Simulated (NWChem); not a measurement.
System: BH2SF3; SMILES of its parts FB(F)F.S

Here is an NWChem input.

```
start job
memory heap 200 mb stack 900 mb global 1100 mb
geometry units angstroms noautosym nocenter noautoz
  B     -0.001566     0.971136    -0.021137
  F      1.131613     1.087932    -0.683101
  F      0.013387     1.007430     1.299236
  F     -1.149236     1.093217    -0.657171
  S     -0.017410    -1.793638    -0.093900
  H      0.921588    -1.928307     0.866605
  H     -1.026604    -1.910376     0.795093
end
basis spherical
  * library def2-svpd
end
dft
  xc bhlyp
  iterations 150
end
property
  response 1 0.0
end
task dft property
```

Excerpt of the output:

```
             Northwest Computational Chemistry Package (NWChem) 7.3.0
             --------------------------------------------------------

                             Geometry "geometry" -> ""
                             -------------------------

 Output coordinates in angstroms (scale by  1.889725989 to convert to a.u.)

  No.       Tag          Charge          X              Y              Z
 ---- ---------------- ---------- -------------- -------------- --------------
    1 B                    5.0000    -0.00156600     0.97113600    -0.02113700
    2 F                    9.0000     1.13161300     1.08793200    -0.68310100
    3 F                    9.0000     0.01338700     1.00743000     1.29923600
    4 F                    9.0000    -1.14923600     1.09321700    -0.65717100
    5 S                   16.0000    -0.01741000    -1.79363800    -0.09390000
    6 H                    1.0000     0.92158800    -1.92830700     0.86660500
    7 H                    1.0000    -1.02660400    -1.91037600     0.79509300

 Effective nuclear repulsion energy (a.u.)     221.3431712507

                              NWChem Property Module
                              ----------------------

                                 NWChem DFT Module
                                 -----------------

 Summary of "ao basis" -> "ao basis" (spherical)
 ------------------------------------------------------------------------------
       Tag                 Description            Shells   Functions and Types
 ---------------- ------------------------------  ------  ---------------------
 B                         def2-svpd                 8       20   4s2p2d
 F                         def2-svpd                 9       23   4s3p2d
 S                         def2-svpd                11       27   5s4p2d
 H                         def2-svpd                 4        8   2s2p

            General Information
            -------------------
          SCF calculation type: DFT
          Wavefunction type:  closed shell.
          No. of atoms     :     7
          No. of electrons :    50
           Alpha electrons :    25
            Beta electrons :    25
          Charge           :     0
          Spin multiplicity:     1
          Use of symmetry is: off; symmetry adaption is: off
          Maximum number of iterations: 150
          AO basis - number of functions:   132
                     number of shells:    54
          Convergence on energy requested:  1.00D-06
          Convergence on density requested:  1.00D-05
          Convergence on gradient requested:  5.00D-04

              XC Information
              --------------
                        BHLYP Method XC Functional
                     Hartree-Fock (Exact) Exchange  0.500
                        Slater Exchange Functional  0.500 local
                    Becke 1988 Exchange Functional  0.500 non-local
              Lee-Yang-Parr Correlation Functional  1.000

             Grid Information
             ----------------
          Grid used for XC integration:  medium
          Radial quadrature: Mura-Knowles
          Angular quadrature: Lebedev.
          Tag              B.-S. Rad. Rad. Pts. Rad. Cut. Ang. Pts.
          ---              ---------- --------- --------- ---------
          B                   0.85       49          12.0       434
          F                   0.50       49          12.0       434
          S                   1.00       88          12.0       590
          H                   0.35       45          12.0       434
          Grid pruning is: on
          Number of quadrature shells:   374
          Spatial weights used:  Erf1

      Superposition of Atomic Density Guess
      -------------------------------------

 Sum of atomic energies:        -720.74609946

      Non-variational initial energy
      ------------------------------

 Total energy =    -721.888441
 1-e energy   =   -1439.624390
 2-e energy   =     496.392778
 HOMO         =      -0.337178
 LUMO         =       0.040167

   convergence    iter        energy       DeltaE   RMS-Dens  Diis-err
 ---------------- ----- ----------------- --------- --------- ---------
 d= 0,ls=0.0,diis     1   -723.3863783751 -9.45D+02  1.20D-02  8.58D-01
 d= 0,ls=0.0,diis     2   -723.4318255671 -4.54D-02  4.34D-03  6.70D-01
 d= 0,ls=0.0,diis     3   -723.4839598319 -5.21D-02  7.40D-04  9.60D-03
 d= 0,ls=0.0,diis     4   -723.4847815885 -8.22D-04  2.24D-04  5.32D-04
 d= 0,ls=0.0,diis     5   -723.4848427345 -6.11D-05  3.69D-05  9.59D-06
  Resetting Diis
 d= 0,ls=0.0,diis     6   -723.4848443163 -1.58D-06  1.21D-05  1.91D-06
 d= 0,ls=0.0,diis     7   -723.4848445827 -2.66D-07  2.70D-06  9.92D-08

         Total DFT energy =     -723.484844582660
      One electron energy =    -1442.450503785337
           Coulomb energy =      559.444332450703
    Exchange-Corr. energy =      -61.821844498774
 Nuclear repulsion energy =      221.343171250747

 Numeric. integr. density =       50.000008425971

                       DFT Final Molecular Orbital Analysis
                       ------------------------------------

 Vector   23  Occ=2.000000D+00  E=-5.166362D-01
              MO Center=  3.6D-04,  1.1D+00, -1.6D-02, r^2= 2.2D+00
   Bfn.  Coefficient  Atom+Function         Bfn.  Coefficient  Atom+Function
  ----- ------------  ---------------      ----- ------------  ---------------
    48      0.402722  3 F  px                73      0.352242  4 F  pz
    27     -0.348624  2 F  pz                51     -0.272714  3 F  px
    76     -0.237971  4 F  pz                30      0.235442  2 F  pz
    25     -0.204620  2 F  px                71     -0.196404  4 F  px
    28      0.138180  2 F  px                74      0.132635  4 F  px

 Vector   24  Occ=2.000000D+00  E=-4.517060D-01
              MO Center= -1.5D-02, -1.7D+00, -1.3D-01, r^2= 1.7D+00
   Bfn.  Coefficient  Atom+Function         Bfn.  Coefficient  Atom+Function
  ----- ------------  ---------------      ----- ------------  ---------------
   103      0.427860  5 S  pz               100      0.372445  5 S  pz
    92     -0.310782  5 S  s                 93     -0.218817  5 S  s
   117      0.219164  6 H  s                125      0.218857  7 H  s
    97      0.213950  5 S  pz                91      0.203717  5 S  s
   102     -0.078476  5 S  py                26      0.064234  2 F  py

 Vector   25  Occ=2.000000D+00  E=-3.504974D-01
              MO Center= -1.9D-02, -1.7D+00, -4.4D-02, r^2= 1.8D+00
   Bfn.  Coefficient  Atom+Function         Bfn.  Coefficient  Atom+Function
  ----- ------------  ---------------      ----- ------------  ---------------
   102      0.611716  5 S  py                99      0.445276  5 S  py
    96      0.250304  5 S  py               105      0.108284  5 S  py
   103      0.107677  5 S  pz                49     -0.089737  3 F  py
   100      0.077513  5 S  pz                72     -0.075262  4 F  py
    26     -0.073929  2 F  py                52      0.062012  3 F  py

 Vector   26  Occ=0.000000D+00  E= 8.697771D-03
              MO Center= -4.4D-02, -1.7D+00,  6.5D-01, r^2= 8.7D+00
   Bfn.  Coefficient  Atom+Function         Bfn.  Coefficient  Atom+Function
  ----- ------------  ---------------      ----- ------------  ---------------
     3      1.435326  1 B  s                  4      0.940420  1 B  s
    94      0.881373  5 S  s                 47     -0.813639  3 F  s
    70     -0.657502  4 F  s                 24     -0.644234  2 F  s
   105     -0.373392  5 S  py                92     -0.321184  5 S  s
   118     -0.293110  6 H  s                126     -0.291603  7 H  s

 Vector   27  Occ=0.000000D+00  E= 3.765660D-02
              MO Center= -2.4D-02, -1.8D+00,  1.1D-01, r^2= 3.8D+00
   Bfn.  Coefficient  Atom+Function         Bfn.  Coefficient  Atom+Function
  ----- ------------  ---------------      ----- ------------  ---------------
    24      0.644369  2 F  s                 70     -0.585025  4 F  s
     8     -0.545774  1 B  px               115     -0.331212  5 S  d  1
   101     -0.319949  5 S  px                98     -0.274283  5 S  px
   117      0.247319  6 H  s                125     -0.246497  7 H  s
   124      0.230645  6 H  pz               132     -0.213730  7 H  pz

 Vector   28  Occ=0.000000D+00  E= 5.047589D-02
              MO Center= -2.2D-03,  1.3D+00,  4.6D-02, r^2= 1.1D+01
   Bfn.  Coefficient  Atom+Function         Bfn.  Coefficient  Atom+Function
  ----- ------------  ---------------      ----- ------------  ---------------
     4      2.545812  1 B  s                 94     -1.225748  5 S  s
    24     -0.828855  2 F  s                 70     -0.818760  4 F  s
    47     -0.481248  3 F  s                106     -0.453733  5 S  pz
     3      0.411452  1 B  s                118      0.235234  6 H  s
   126      0.226835  7 H  s                102     -0.152623  5 S  py

     Multipole analysis of the density
     ---------------------------------

     L   x y z        total         alpha         beta         nuclear
     -   - - -        -----         -----         ----         -------
     0   0 0 0     -0.000000    -25.000000    -25.000000     50.000000

     1   1 0 0     -0.019068      0.396313      0.396313     -0.811694
     1   0 1 0     -0.625471     -1.272716     -1.272716      1.919962
     1   0 0 1      0.415204      0.505906      0.505906     -0.596607

     2   2 0 0    -25.782833    -58.103479    -58.103479     90.424124
     2   1 1 0      0.066031     -0.985252     -0.985252      2.036535
     2   1 0 1      0.014486     -0.002421     -0.002421      0.019329
     2   0 2 0    -25.030367   -180.534363   -180.534363    336.038360
     2   0 1 1     -1.763504      2.639777      2.639777     -7.043058
     2   0 0 2    -26.746019    -57.663349    -57.663349     88.580680

 *** CALLING NEW AORESP DRIVER FOR CLOSED AND OPEN SHELLS ***
 Entering AOResponse driver routine

--------------------------------------------------------------------------------

          -----------------------------------------------
          Solving response equations for perturbing field
          -----------------------------------------------

 number of frequencies:     1
 frequency in a.u.:  0.0000000E+00
 Perturbing field: electric
 Using El. Dipole Length Gauge

 Setting up CPKS with frequency omega =      0.00000000 a.u.

 STATIC response

                                NWChem CPHF Module
                                ------------------

  scftype          =     RHF
  nclosed          =       25
  nopen            =        0
  variables        =     2675
  # of vectors     =        3
  tolerance        = 0.10D-03
  level shift      = 0.00D+00
  max iterations   =       50
  max subspace     =       30

 SCF residual:    4.7484608712867311E-004

Iterative solution of linear equations
  No. of variables     2675
  No. of equations        3
  Maximum subspace       30
        Iterations       50
       Convergence  1.0D-04

   iter   nsub   residual    time
   ----  ------  --------  ---------
     1      3    1.89D+00      37.3
     2      6    5.00D-01      45.1
     3      9    2.62D-01      54.5
     4     12    4.03D-02      62.1
     5     15    1.43D-02      71.8
     6     18    8.97D-04      80.3
     7     21    2.07D-04      88.4
     8     24    3.75D-05      95.9

 Electric Dipole Response Matrix (nonzero elements):

              1        2        3
    1   36.7922   0.0720   0.0095
    2    0.0720  43.1997  -0.6844
    3    0.0095  -0.6844  36.2697

 ------------------------------------------
 average:        38.75389 + I       0.00000

 DFT Linear Response polarizability / au
 Frequency  =       0.0000000 / au
              X              Y              Z
 -----------------------------------------------
 X      36.7922257      0.0720360      0.0095053
 Y       0.0720366     43.1997229     -0.6844059
 Z       0.0095055     -0.6843876     36.2697345
 -----------------------------------------------
 Eigenvalues =      36.7919128     43.2674416     36.2023287
 Isotropic   =      38.7538944
 Anisotropic =       6.7895472
 -----------------------------------------------

 Magnetic Dipole Response Matrix (nonzero elements):

 Exiting AOResponse driver routine
```

Level: BHandHLYP/def2-SVPD. The geometry was optimised at PBE0/def2-SVP.
